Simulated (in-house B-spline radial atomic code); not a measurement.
Ionisation energies along the 84-electron series, configuration 1s2 2s2 2p6 3s2 3p6 3d10 4s2 4p6 4d10 4f14 5s2 5p6 5d10 6s2 6p1/2(2) 6p3/2(2), as differences of self-consistent energies. Dirac energy differences include first-order Breit, QED and recoil terms. NIST's values go from ground level to ground level; the uncertainty of those that are theory runs from under 0.1 % in few-electron ions to several per cent in heavy many-electron ones. Computed with an all-electron radial atomic-structure program (B-spline basis): Dirac-Hartree-Fock, jj configuration that fills j = l - 1/2 first, finite nuclei.

A number in brackets counts the electrons of a j subshell.

```tsv
ion	configuration after	ionisation energy (eV)	IE/(q+1)² (eV)	-ε less Coulomb ΔSCF (eV)	Breit and QED recoil part (eV)	tabulated value (eV)	tabulated kind	computed minus tabulated (eV)
Po	[Xe] 4f14 5d10 6s2 6p1/2(2) 6p3/2(1)	7.57	7.5705	0.44723	0.0054314	8.41807	measured	-0.85
At+	[Xe] 4f14 5d10 6s2 6p1/2(2) 6p3/2(1)	16.77	4.1937	0.40102	1.8233e-06	17.88	semi-empirical	-1.11
Rn2+	[Xe] 4f14 5d10 6s2 6p1/2(2) 6p3/2(1)	27.45	3.0495	0.37442	-0.0068413	29.4	semi-empirical	-1.95
Fr3+	[Xe] 4f14 5d10 6s2 6p1/2(2) 6p3/2(1)	?	?	?	?	?	tabulated theory	?
Ra4+	[Xe] 4f14 5d10 6s2 6p1/2(2) 6p3/2(1)	52.52	2.1007	0.34579	-0.023867	52.9	tabulated theory	-0.38
Ac5+	[Xe] 4f14 5d10 6s2 6p1/2(2) 6p3/2(1)	66.74	1.8538	0.33761	-0.033948	67	tabulated theory	-0.26
Th6+	[Xe] 4f14 5d10 6s2 6p1/2(2) 6p3/2(1)	?	?	?	?	?	tabulated theory	?
Pa7+	[Xe] 4f14 5d10 6s2 6p1/2(2) 6p3/2(1)	98.29	1.5358	0.32737	-0.057251	98.9	tabulated theory	-0.61
U8+	[Xe] 4f14 5d10 6s2 6p1/2(2) 6p3/2(1)	115.56	1.4266	0.32419	-0.070501	116	tabulated theory	-0.44
```

Fill in the row of Fr3+.

ionisation energy (eV): 39.40; IE/(q+1)² (eV): 2.4622; -ε less Coulomb ΔSCF (eV): 0.35738; Breit and QED recoil part (eV): -0.014819; tabulated value (eV): 39.1; computed minus tabulated (eV): 0.30.

Fill in the row of Th6+.

ionisation energy (eV): 82.01; IE/(q+1)² (eV): 1.6737; -ε less Coulomb ΔSCF (eV): 0.3317; Breit and QED recoil part (eV): -0.045083; tabulated value (eV): 82; computed minus tabulated (eV): 0.01.

How far is this level of theory from the measured and semi-empirical values?

Over those 3 rows the differences run from -1.95 to -0.848 eV (mean absolute value 1.3 eV). The calculation leaves out correlation and, in open shells, the multiplet splittings that an average leaves out.

Time and hardware: 18 timed runs behind this took 1.1 to 1.9 s of wall time each (median 1.5 s), on one thread (processor not recorded).
